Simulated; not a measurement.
Program: an electronic-structure code.

Input:

```yaml
crystal:
  periodic: [false, false, false]
  atoms:
    - { symbol: Si, position_ang: [-0.076033, 0.240296, 0.382119] }
    - { symbol: H, position_ang: [0.517817, 0.678028, 1.684789] }
    - { symbol: H, position_ang: [0.770376, -0.829605, -0.188309] }
    - { symbol: H, position_ang: [-0.286124, 1.431997, -0.467519] }
    - { symbol: F, position_ang: [-1.488548, -0.648619, -1.475464] }
    - { symbol: O, position_ang: [-1.599706, -0.398454, 0.958263] }
    - { symbol: Al, position_ang: [-2.774562, -1.113781, -0.427109] }
    - { symbol: H, position_ang: [-2.884749, -2.675238, -0.147005] }
    - { symbol: H, position_ang: [-4.047748, -0.161897, -0.463187] }
    - { symbol: H, position_ang: [-1.759622, -0.36693, 1.908624] }
basis:
  gaussian: { orbitals: def2-SVP }
hamiltonian:
  xc: pbe0
neb:
  order_check: false
  images: 7
  f_tol: 0.03
  max_iterations: 8
  final_atoms:
    - { symbol: Si, position_ang: [-0.18825056, -0.18275303, -0.69760398] }
    - { symbol: H, position_ang: [-0.53324995, 0.98315894, 2.87313443] }
    - { symbol: H, position_ang: [0.87018456, -0.84297751, 0.10996802] }
    - { symbol: H, position_ang: [-0.06259639, 1.29754867, -0.70630828] }
    - { symbol: F, position_ang: [-0.00359639, -0.68457384, -2.22977363] }
    - { symbol: O, position_ang: [-1.66556533, -0.62004995, -0.15530476] }
    - { symbol: Al, position_ang: [-3.22601178, -1.29830413, 0.00649986] }
    - { symbol: H, position_ang: [-3.76331934, -2.24548638, -1.14098402] }
    - { symbol: H, position_ang: [-4.02646715, -0.9194969, 1.31710972] }
  initial_path: idpp
```

Run as:

```bash
$ dft run input.yaml --threads 2 --pin off --max-ram 3072MiB --backend cpu --events-out ev --progress --plain --runs-dir out
```

Q: Does this input run?

A: The input was rejected before any iteration.

```
Error: invalid value for `neb.final_atoms`: lists 9 atoms but crystal.atoms has 10 — the final endpoint must contain the same atoms in the same order
```

The PBE0/def2-SVP path search behind this (10 atoms in its input) lasted 0.02 s of wall time on 2 threads of Arm Neoverse V2. The host was shared, so the time is rough. The program was a development build.
